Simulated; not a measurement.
The numbers below are computed, except where a source is named.
The thorium ion Th2+, 88 electrons, occupied as [Rn] 5f1 6d1.

Level of theory: non-relativistic Kohn-Sham, LB94 model potential, spin-polarised, spherical densities, point nucleus; open shells are filled with parallel spins first (spin-orbit coupling, left out, can overturn this in heavy ions); relativity is left out, which matters for an element this heavy (a radial shooting solver on a logarithmic mesh with Libxc functionals).

Energy parts (eV):
part                   energy
kinetic             664114.53
electron-nucleus  -1573605.53
Hartree             257970.46
(The LB94 potential has no energy functional, so no total or exchange-correlation energy is given.)

Orbitals (lengths in bohr, moments of r in powers of bohr; r(max) is where P^2 peaks; r(90%) holds 90 % of the orbital's charge):
orbital  occ.  eigenvalue (eV)  r(90%)   r(max)
1s down     1        -96202.56  0.0298  0.01116
1s up       1        -96202.56  0.0298  0.01116
2s up       1        -16629.77   0.108  0.06037
2s down     1        -16629.76   0.108  0.06037
2p up       3        -16084.01  0.0956  0.04672
2p down     3        -16084.01  0.0956  0.04672
3s up       1        -4174.796   0.255   0.1634
3s down     1        -4174.745   0.255   0.1634
3p up       3        -3907.135   0.247   0.1532
3p down     3        -3907.090   0.247   0.1532
3d up       5        -3405.257   0.222   0.1194
3d down     5        -3405.224   0.222   0.1194
4s up       1        -1052.120   0.536   0.3583
4s down     1        -1052.071   0.536   0.3583
4p up       3        -929.4006   0.541   0.3553
4p down     3        -929.3501   0.542   0.3553
4d up       5        -700.6521   0.551   0.3432
4d down     5        -700.5969   0.551   0.3433
4f up       7        -385.0690   0.561   0.2923
4f down     7        -385.0048   0.561   0.2923
5s up       1        -240.3203    1.11   0.7427
5s down     1        -240.2713    1.11   0.7426
5p up       3        -193.9501    1.17   0.7684
5p down     3        -193.8820    1.17   0.7683
5d up       5        -113.6188    1.34   0.8348
5d down     5        -113.5036    1.34   0.8346
6s up       1         -51.3005    2.47    1.587
6s down     1         -51.0360    2.48    1.588
6p up       3         -38.2056    2.81    1.752
6p down     3         -37.9941    2.83    1.754
5f up       1         -25.8517    2.19    1.066
5f down     0         -25.6434    2.20    1.065
6d down     0         -20.0996    4.02    2.353
6d up       1         -20.0695    3.95    2.331

The highest occupied level is 6d up at -20.070 eV. The configuration is held as typed, so some empty levels lie below it. The density falls to 0.001 e/bohr^3 at r = 4.09 bohr. The spin density at the nucleus is 0.0388 e/bohr^3 (1s 0.0027, 2s -0.0253, 3s -0.1427, 4s 0.3467, 5s -0.3908, 6s 0.2482). The electron density at the nucleus is 5.259e+05 e/bohr^3.

Timing: the calculation behind this took 0.28 s of wall time on one thread (processor not recorded).
